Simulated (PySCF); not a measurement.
Calculation: B3LYP-D3(BJ)/def2-TZVP // BP86-D3(BJ)/def2-SVP (PySCF). Isolated molecules, 0 K electronic values unless said otherwise. One relaxed conformer stands for a flexible species; it need not be the lowest. B3LYP has the VWN-RPA correlation part, as in Gaussian. 

Reference species: [Mo(CO)6] (neutral, multiplicity 1).

```
Item              Value
-------------  --------
LUMO           -2.29 eV
HOMO           -7.20 eV
HOMO–LUMO gap   4.91 eV
```

Changed species: [Mo(CO)5(H2S)] (L = H2S; the reference has L = CO).

**Question.** Give the shifts of the LUMO, HOMO and HOMO–LUMO gap.

**Answer.** the LUMO drops by 0.10 eV, to -2.39 eV; the HOMO increases by 0.70 eV, to -6.50 eV; the HOMO–LUMO gap falls by 0.80 eV, to 4.11 eV.
